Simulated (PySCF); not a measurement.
Yb(NCS)2 relaxed at several levels

Computed with PySCF 2.14.0, PBE0, def2-SVP on the ligands, density fitting, scalar-relativistic core potentials, no spin-orbit coupling, vacuum. Each row is relaxed at its own level from the same template. Distances are means of the shortest metal–ligand contacts, charges and spins Mulliken's; removal energies are rigid, with the ligand's formal charge and no counterpoise, so too large; for an anion taken off a cation in vacuum most of it is the attraction of opposite charges, and multiply charged cations can part far more cheaply with an electron moved from ligand to metal. lcecp potentials hold a fixed number of 4f electrons in the core, out of states, spins and gaps. Ligands: NCS thiocyanate bound by N.

```csv
level,basis on the metal,point group,M–NCS (Å),charge on M (e),dipole (D),HOMO–LUMO gap (eV),removal of one NCS (eV),"strongest infrared band, degenerate modes summed (cm⁻¹)",unstable modes (below −25 cm⁻¹)
PBE0,lcecp-0-SVP with ECP60,C2v,2.295,1.10,1.26,–,7.13,2105,0
```

Problem. What does the calculation give for PBE0, def2-SVP with ECP28?

Solution. point group: C2v, M–NCS (Å): 2.206, charge on M (e): 1.20, dipole (D): 7.49, HOMO–LUMO gap (eV): 3.77, removal of one NCS (eV): 7.17, strongest infrared band, degenerate modes summed (cm⁻¹): 2117, unstable modes (below −25 cm⁻¹): 0.
```xyz
7

Yb    0.0000    0.0000   -0.5933
N     2.0167    0.0000    0.3002
C     3.1133    0.0000    0.7823
S     4.5743    0.0000    1.4113
N    -2.0167    0.0000    0.3002
C    -3.1133    0.0000    0.7823
S    -4.5743    0.0000    1.4113
```

One start shape was tried for each, so a minimum needn't be the lowest isomer.

Timing: 8 timed runs behind this (inputs of 7 atoms) took 1.1 s to 6.7 min of wall time each (median 1.9 min), on 2 to 4 threads of Arm Neoverse V1 or Intel Xeon at 2.5 GHz (Skylake/Cascade Lake). The hosts were shared, so the times are rough.
